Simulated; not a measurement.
Reactions of ClH5SiSn (`[SiH3][SnH2][Cl]`).

Gas-phase electronic energies from the program, PBE0-D4/def2-TZVP geometries. CBS: MP2 limit from def2 TZ/QZ plus the TZ coupled-cluster correction, frozen cores. This one scheme is used for every species. Functionals use def2-TZVPP. Elements past krypton have def2 core potentials. For Se, Sn outer-core shells are correlated without core-valence functions, which leaves a few kJ/mol of doubt a bond. Scalar relativity is left out up to krypton. One conformer a species, not always the lowest.

```tsv
reaction	PBE0-D4 (kJ/mol)	MP2/CBS(def2) (kJ/mol)	PBE-D4 (kJ/mol)	B2PLYP (kJ/mol)	CCSD(T)/CBS(def2) (kJ/mol)
`[SiH3][SnH2][Cl]` + `C[SeH]` → `C[Se][SnH2][Cl]` + SiH₄	-48	-64	-47	-53	-57
`[SiH3][SnH2][Cl]` + `N=C=O` → `O=C=[N][SnH2][Cl]` + SiH₄	-7	-24	-1	-23	-21
`[SiH3][SnH2][Cl]` + `[CH3][Al]([F])[SH]` → `[CH3][Al]([F])[S][SiH3]` + `[Cl][SnH3]`	-27	-32	-22	-27	-27
`[SiH3][SnH2][Cl]` + `N[SiH2]O[SiH3]` → `[SiH3][O][SnH2][Cl]` + `N[SiH2][SiH3]`	118	125	110	123	119
`[SiH3][SnH2][Cl]` + `C[CH]1[NH][AlH]1` → `[CH3][SnH]([SiH3])[Cl]` + `[CH2]1[NH][AlH]1`	-24	-37	-24	-28	-32
`[SiH3][SnH2][Cl]` → `[Cl][SnH3]` + `[SiH2]`	283	290	278	261	270
```

Largest T1 diagnostic: 0.018, for `N=C=O`.

Wall times of runs on species here (3 to 11 atoms): PBE-D4/def2-TZVPP single point (16 runs), 0.3 to 6 s each; PBE0-D4/def2-TZVP vibrational analysis (14 runs), 0.9 s to 3 min each. They ran on 2 to 4 threads of Arm Neoverse V2 or Intel Xeon Platinum 8581C (where recorded). Some hosts were shared, and the program was a development build.
